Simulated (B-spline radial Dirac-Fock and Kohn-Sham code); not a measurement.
Scattering functions of Fr⁶⁺

System: Fr⁶⁺, 1s2 2s2 2p6 3s2 3p6 3d10 4s2 4p6 4d10 4f14 5s2 5p6 5d10 6s2 6p1.

Input file task.json (cfg lists n, l and occupation; rrms is the nuclear radius in fm):

```json
{"items": [{
  "Z": 87,
  "q": 6,
  "cfg": [[1, 0, 2], [2, 0, 2], [2, 1, 6], [3, 0, 2], [3, 1, 6], [3, 2, 10], [4, 0, 2], [4, 1, 6], [4, 2, 10], [4, 3, 14], [5, 0, 2], [5, 1, 6], [5, 2, 10], [6, 0, 2], [6, 1, 1]],
  "A": 223,
  "rrms": 5.6951,
  "do": ["scatter"],
  "s": [0.0, 0.05, 0.1, 0.15, 0.2, 0.25, 0.3, 0.35, 0.4, 0.45, 0.5, 0.6, 0.7, 0.8, 0.9, 1.0, 1.1, 1.2, 1.4, 1.6, 1.8, 2.0, 2.5, 3.0, 3.5, 4.0, 5.0, 6.0],
  "pz": [0, 0.1, 0.2, 0.3, 0.4, 0.5, 0.6, 0.8, 1.0, 1.2, 1.4, 1.6, 1.8, 2.0, 2.5, 3.0, 4.0, 5.0, 7.0, 10.0, 15.0, 20.0, 30.0, 40.0, 60.0, 100.0],
  "hv_scatter": [1000, 8047.8, 10000, 17479.3, 20000, 100000, 500000, 1000000]
}]}
```

Run with: `python xray_run.py task.json out`

Model: relativistic Hartree-Fock (Dirac-Fock) wave functions, averaged over the configuration. Program: a B-spline atomic structure program. f₀ is the Fourier transform of the spherical electron density, S the Waller-Hartree incoherent function, and s = sin θ/λ.

```
s (Å⁻¹)      f₀       S
      0  81.000   0.000
   0.05  80.381   0.648
    0.1  78.614   2.374
   0.15  75.934   4.687
    0.2  72.651   7.131
   0.25  69.064   9.474
    0.3  65.412  11.682
   0.35  61.850  13.800
    0.4  58.470  15.865
   0.45  55.310  17.888
    0.5  52.383  19.860
    0.6  47.201  23.625
    0.7  42.815  27.146
    0.8  39.072  30.394
    0.9  35.819  33.310
      1  32.929  35.874
    1.1  30.318  38.130
    1.2  27.943  40.155
    1.4  23.843  43.755
    1.6  20.599  46.972
    1.8  18.157  49.910
      2  16.371  52.612
    2.5  13.544  58.341
      3  11.464  62.553
    3.5   9.529  65.580
      4   7.869  67.865
      5   5.756  71.186
      6   4.768  73.493
```

f₀ starts at the number of electrons, 81, and has fallen to half at s ≈ 0.76 Å⁻¹. The sum of ⟨r²⟩ over the electrons is 34.01 bohr².

Values without a named source are computed, but for edge energies of neutral atoms, which are taken from tables.
